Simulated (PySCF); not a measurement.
Ga(H)(Me)2 (C₂H₇Ga), SMILES [GaH]([CH3])[CH3]. Atoms are numbered in the order given.

```xyz
10

Ga    -0.0002    -0.3280     0.0000
H      0.0016    -1.9094     0.0000
C      0.0000     0.6147     1.7302
H      0.8889     0.3287     2.3166
H     -0.0099     1.7092     1.6233
H     -0.8768     0.3130     2.3269
C      0.0000     0.6147    -1.7302
H      0.8889     0.3287    -2.3166
H     -0.8768     0.3130    -2.3269
H     -0.0099     1.7092    -1.6233
```

Geometry optimised at PBE0-D3(BJ)/def2-SVP. The structure was generated by enumeration; whether it is a known compound was not checked.

Method: PBE/def2-TZVPD (PySCF).

Mulliken values depend strongly on the basis, most of all with diffuse functions as here. Atomic charges (e):

| atom | Mulliken | meta-Löwdin | IAO |
|---|---|---|---|
| Ga1 | 0.38 | ___ | 0.69 |
| H2 | -0.12 | ___ | -0.15 |
| C3 | -0.79 | ___ | -0.74 |
| H4 | 0.21 | ___ | 0.16 |
| H5 | 0.25 | ___ | 0.15 |
| H6 | 0.21 | ___ | 0.16 |
| C7 | -0.79 | ___ | -0.74 |
| H8 | 0.21 | ___ | 0.16 |
| H9 | 0.21 | ___ | 0.16 |
| H10 | 0.25 | ___ | 0.15 |

**Question.** Some entries are withheld; supply them. (Estimate from the structure and the level; the computed values follow.)

**Answer.** 
- Ga1, meta-Löwdin: 0.47
- H2, meta-Löwdin: -0.09
- C3, meta-Löwdin: -0.58
- H4, meta-Löwdin: 0.13
- H5, meta-Löwdin: 0.12
- H6, meta-Löwdin: 0.13
- C7, meta-Löwdin: -0.58
- H8, meta-Löwdin: 0.13
- H9, meta-Löwdin: 0.13
- H10, meta-Löwdin: 0.12
